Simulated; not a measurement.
Relaxation path of C2H5ClSi (intended: SMILES C=C([SiH3])Cl) (positions of C1 and Cl4 exchanged; pre-relaxed with PBE0/def2-TZVP). Method: frozen-core MP2/def2-TZVP, restricted.

```xyz
9

C      1.1894    -0.8430    -0.8658
C      0.0139    -0.5924    -0.7670
Si    -1.7617    -0.2077    -0.6098
Cl     2.1880     1.2097     1.9938
H      2.8609     1.8088     2.9020
H      2.2295    -1.0617    -0.9494
H     -2.5186    -1.4643    -0.3890
H     -1.9664     0.7060     0.5403
H     -2.2349     0.4447    -1.8551
```
Charge 0, spin multiplicity 1.

Energy above the end point at the optimiser's evaluations (trial steps that it rejected included):

```
evaluation | kcal/mol
        1 | ############################## 0.51
        2 | ###### 0.10
        4 | ##### 0.09
        5 | ##### 0.08
        6 | #### 0.08
        7 | #### 0.07
        9 | ## 0.04
       10 | # 0.02
       11 |  0.01
       12 |  0.00
       14 |  0.00
       15 |  0.00
```

Distances along the way (Å):

| evaluation | C1–Cl4 | C1–H5 | C2–Cl4 | Cl4–H5 |
|---|---|---|---|---|
| 1 | 3.66 | 4.90 | 3.95 | 1.28 |
| 3 | 3.44 | 4.67 | 3.71 | 1.28 |
| 6 | 3.45 | 4.69 | 3.72 | 1.28 |
| 9 | 3.52 | 4.78 | 3.61 | 1.28 |
| 12 | 3.54 | 4.80 | 3.55 | 1.28 |
| 15 | 3.55 | 4.82 | 3.56 | 1.28 |

Outcome: it ends as a complex of C2H4Si + ClH (closest contact C1···Cl4 3.6 Å), SMILES C#C[SiH3].Cl; not converged to a minimum (a soft mode at 27i cm⁻¹ is left) (Cs). Distances between the pieces and their soft modes are only loosely converged. Another start of this set ends 50.3 kcal/mol lower at this level (C=[Si](C)Cl; Cs).
